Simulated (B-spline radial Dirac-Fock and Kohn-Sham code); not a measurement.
# No⁴³⁺: scattering cross sections and density moments

System: No⁴³⁺, configuration [Kr] 4d10 4f13.

These are calculated numbers from a radial finite-basis atomic code; the model is Dirac-Fock orbitals of the configuration average with a finite nucleus.

```
Sum of ⟨r⟩                          : 11.46 bohr
Sum of ⟨r²⟩                         : 3.223 bohr²
Sum of ⟨1/r⟩                        : 895.72 per bohr
Langevin diamagnetic susceptibility : -2.55 × 10⁻⁶ cm³/mol
Lamb shielding (α²/3)Σ⟨1/r⟩         : 15900 ppm
```

Coherent scattering is the Thomson cross section weighted by f₀², without anomalous dispersion; incoherent scattering is Klein-Nishina weighted by S. The Lamb formula is the non-relativistic shielding expression. Electron correlation is left out. A dash stands where the photon energy is too low for the impulse approximation behind that column.

| hν (keV) | coherent (b) | incoherent (b) | incoherent per electron (b) |
| --- | --- | --- | --- |
| 2 | 2292 | – | – |
| 5 | 2172 | – | – |
| 10 | 1823 | – | – |
| 20 | 1096 | 7.641 | 0.130 |
| 30 | 681.9 | 11.44 | 0.194 |
| 100 | 118.9 | 20.51 | 0.348 |
| 200 | 36.91 | 20.38 | 0.345 |
| 1000 | 1.908 | 12.17 | 0.206 |

Incoherent scattering overtakes coherent scattering between 200 and 1000 keV.
